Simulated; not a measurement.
N IV, 4 electrons, occupied as 2s2 3d2 (not the ground configuration).

Method: scalar-relativistic Kohn-Sham, r2SCAN, spin-polarised, spherical densities, finite nucleus; open shells are filled with parallel spins first; meta-GGA in the generalised Kohn-Sham scheme; Fermi nuclear charge, rms radius 2.5582 fm; computed with a radial shooting solver on a logarithmic mesh with Libxc functionals.

Energy parts (hartree):
| part | energy |
|---|---|
| total | -13.86501 |
| kinetic | 13.79702 |
| electron-nucleus | -31.06471 |
| Hartree | 5.05607 |
| exchange-correlation | -1.65338 |

Orbitals (lengths in bohr, moments of r in powers of bohr; <r^-3> diverges for s and p1/2; r(90%) holds 90 % of the orbital's charge):
orbital  occ.  eigenvalue (hartree)   <1/r>  <r^-3>  r(90%)     <r>
2s up       1              -3.81644   1.641       -    1.39  0.9065
2s down     1              -3.74952   1.657       -    1.38  0.8990
3d up       2              -0.91571  0.5699  0.3679    3.24   2.099

The highest occupied level is 3d up at -24.918 eV. The density falls to 0.001 e/bohr^3 at r = 3.67 bohr. The spin density at the nucleus is -0.2499 e/bohr^3 (2s -0.2499).

Empty levels of this run are not shown, since the potential may be unsettled where no density lies.

Timing: the calculation behind this needed 0.4 s of wall time on one thread of Arm Neoverse N1. The host was shared with other jobs.
